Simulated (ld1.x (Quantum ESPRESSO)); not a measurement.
Co: ultrasoft pseudisation with PBEsol, non-relativistic reference atom.

| Property | Result |
| --- | --- |
| Element | cobalt (Co) |
| Generator | ld1.x (Quantum ESPRESSO) 7.5 |
| Type | ultrasoft |
| Functional | PBEsol |
| Relativity | non-relativistic |
| Frozen core | [Ne] |
| Valence charge | 17 |
| Reference configuration | 3s2 3p6 3d7 4s1.75 4p0.25 |
| Partial waves | 3s (bound): rcut 1.15, rcutus 1.50 bohr; 4s (bound): rcut 1.15, rcutus 1.50 bohr; 3p (bound): rcut 1.40, rcutus 1.55 bohr; 4p (bound): rcut 1.40, rcutus 1.55 bohr; 3d (bound): rcut 1.20, rcutus 1.65 bohr; 3d channel at -0.2 Ry: rcut 1.20, rcutus 1.65 bohr |
| Local potential | all-electron potential smoothed inside 1.40 bohr (lloc = -2) |
| Core correction | none |
| Augmentation charge | PSQ, inside the norm-conserving radii |

Results:

- Cutoffs needed: 50 Ry and 90 Ry (the cutoffs (Ry, on a coarse ladder) from which the occupation-weighted sum of valence levels, in a spherical-Bessel basis at the reference potential, stays within 10 and 1 mRy of its value at 400 Ry)
- Ghost test: no extra level below or beside the all-electron valence levels (s, p, d, f tested) (spherical-Bessel basis up to 400 Ry, 20 bohr box)
- Configuration tests: test run stopped at test 5 of 7 (negative rho)
- Lowest eigenvalue of the overlap operator: 0.09 (p channel)
- Density cutoff estimated by the generator: 275 Ry

Generation and tests took about 1.3 s on one core of a shared server CPU.
